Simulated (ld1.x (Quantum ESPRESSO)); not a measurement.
**Transferability test, PAW potential for scandium (Sc)**

```json
{
 "Element": "scandium",
 "Generator": "ld1.x (Quantum ESPRESSO) 7.5",
 "Type": "PAW",
 "Functional": "PBE",
 "Relativity": "scalar-relativistic",
 "Frozen core": "[Ne]",
 "Valence charge": "11",
 "Reference configuration": "3s2 3p6 3d1 4s1.75 4p0 (charge +0.25)",
 "Partial waves": "3s (bound): rcut 1.40, rcutus 1.85 bohr; 4s (bound): rcut 1.40, rcutus 1.85 bohr; 3p (bound): rcut 1.70, rcutus 2.00 bohr; 4p (bound, empty): rcut 1.70, rcutus 2.00 bohr; 3d (bound): rcut 1.15, rcutus 1.40 bohr; 3d channel at 2.65 Ry: rcut 1.15, rcutus 1.40 bohr",
 "Local potential": "all-electron potential smoothed inside 1.90 bohr (lloc = -1)",
 "Core correction": "Bessel-smoothed model core, default radius (core density twice the valence density)",
 "Augmentation charge": "BESSEL, radius 1.00 bohr"
}
```

Energies are relative to the spin-unpolarised reference configuration 3s2 3p6 3d1 4s1.75 4p0; without spin polarisation the order of configurations can differ from experiment.

Its overlap operator is not positive definite in a basis up to 400 Ry (lowest eigenvalue s -0.04), so the file is unfit for use: the generalised eigenproblem breaks down once the basis is large enough, and its test numbers describe a broken file.

```csv
valence configuration,charge,ΔE all-electron (eV),error AE − PS (meV)
3s2 3p6 3d1 4s2 4p0,0,-1.209,+0.1
3s2 3p6 3d1 4s1 4p0,+1,5.687,-0.3
3s2 3p6 3d1 4s0 4p0,+2,18.456,-0.3
3s2 3p6 3d1 4s0 4p1,+1,9.117,+1.1
3s2 3p6 3d2 4s0 4p0,+1,6.369,-1.6
3s2 3p6 3d0 4s0 4p0,+3,43.326,+2.0
3s2 3p6 3d1.5 4s1.5 4p0,0,-0.530,-0.8
```

Levels in the configuration 3s2 3p6 3d1 4s1 4p0:

| level | all-electron (eV) | pseudo (eV) |
| --- | --- | --- |
| 3s | -62.037 | -62.038 |
| 3p | -40.620 | -40.623 |
| 3d | -9.967 | -9.968 |
| 4s | -9.728 | -9.727 |

The ghost test of this file was not conclusive.

Time and hardware: the calculation behind this took 2.4 s of wall time on one thread (processor not recorded).
